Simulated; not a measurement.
Reaction (ligand exchange at the Sb–S bond): `[CH3][SbH][S][AlH2]` + ethanol → `CC[O][SbH][CH3]` + `[AlH2][SH]`

Computed with an electronic-structure code on PBE0-D4/def2-TZVP structures; ΔE is electronic, products minus reactants. CCSD(T)/CBS adds triple-zeta CCSD(T) − MP2 to the extrapolated MP2 energy (def2 sets, frozen cores). This one scheme is used for every species. Functionals use def2-TZVPP. def2 core potentials past Kr. For Sb outer-core shells are correlated without core-valence functions, which leaves a few kJ/mol of doubt a bond. One conformer a species, not always the lowest.

CCSD(T)/CBS gives +48.5 kJ/mol.

Q: Another level gave +48.4 kJ/mol. Which?
A. ωB97X-V/def2-TZVPP
B. HF/def2-TZVPP
C. PBE/def2-TZVPP
D. PBE0/def2-TZVPP

A: B. HF/def2-TZVPP 48.4, PBE0 57.6, ωB97X-V 41.7, PBE 53.2 kJ/mol.

Largest T1 diagnostic among the species: 0.013.

From PBE to PBE0 (25 % exact exchange), in def2-TZVPP and without D4, ΔE moves by +4.3 kJ/mol.

CCSD(T)/CBS has its own doubt, a few kJ/mol and more with outer-core shells, so smaller differences from it don't rank the levels.

Wall-clock times of runs on species here: PBE0-D4/def2-TZVP vibrational analysis (3 runs), 32 s to 2.7 min each. They ran on 2 to 4 threads of Arm Neoverse V1 (where recorded). Some shared hosts; development build.
